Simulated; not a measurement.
The numbers below are computed, except where a source is named.
All-electron atom: Lr80+ in [Ar] 3d5.

Code: a radial shooting solver on a logarithmic mesh with Libxc functionals. Model: non-relativistic Kohn-Sham, PBE, spin-polarised, spherical densities, point nucleus; open shells are filled with parallel spins first (spin-orbit coupling, left out, can overturn this in heavy ions); relativity is left out, which matters for an element this heavy.

Energy parts (eV):
part                       energy
total                  -713589.99
kinetic                 713556.96
electron-nucleus      -1496263.85
Hartree                  76593.07
exchange-correlation     -7476.17

Orbitals (lengths in bohr, moments of r in powers of bohr; <r^-3> diverges for s and p1/2):
1s up: occ. 1; eigenvalue (eV) -133508.8; <r^2> 0.0002873; <1/r> 102.4
1s down: occ. 1; eigenvalue (eV) -133508.2; <r^2> 0.0002873; <1/r> 102.4
2s up: occ. 1; eigenvalue (eV) -28864.75; <r^2> 0.004321; <1/r> 24.55
2s down: occ. 1; eigenvalue (eV) -28820.82; <r^2> 0.004315; <1/r> 24.58
2p up: occ. 3; eigenvalue (eV) -28264.64; <r^2> 0.003161; <1/r> 24.57; <r^-3> 40430
2p down: occ. 3; eigenvalue (eV) -28233.18; <r^2> 0.003154; <1/r> 24.59; <r^-3> 40520
3s up: occ. 1; eigenvalue (eV) -11558.37; <r^2> 0.02356; <1/r> 10.26
3s down: occ. 1; eigenvalue (eV) -11524.07; <r^2> 0.02364; <1/r> 10.23
3p up: occ. 3; eigenvalue (eV) -11299.35; <r^2> 0.02116; <1/r> 10.22; <r^-3> 10420
3p down: occ. 3; eigenvalue (eV) -11260.66; <r^2> 0.02124; <1/r> 10.19; <r^-3> 10350
3d up: occ. 5; eigenvalue (eV) -10861.36; <r^2> 0.01553; <1/r> 10.13; <r^-3> 1928
3d down: occ. 0; eigenvalue (eV) -10808.09; <r^2> 0.01561; <1/r> 10.11; <r^-3> 1921

The highest occupied level is 3d up at -10861.4 eV. For comparison, the ionisation energy in NIST's Atomic Spectra Database is 10920 eV (theoretical). In exact Kohn-Sham theory the highest level is minus the ionisation energy, but local and semilocal functionals leave it too shallow, through self-interaction and a potential that decays too fast; potentials with the right tail come closer. The density falls to 0.001 e/bohr^3 at r = 0.45 bohr.

Timing: the calculation behind this took 0.09 s of wall time on one thread (processor not recorded).
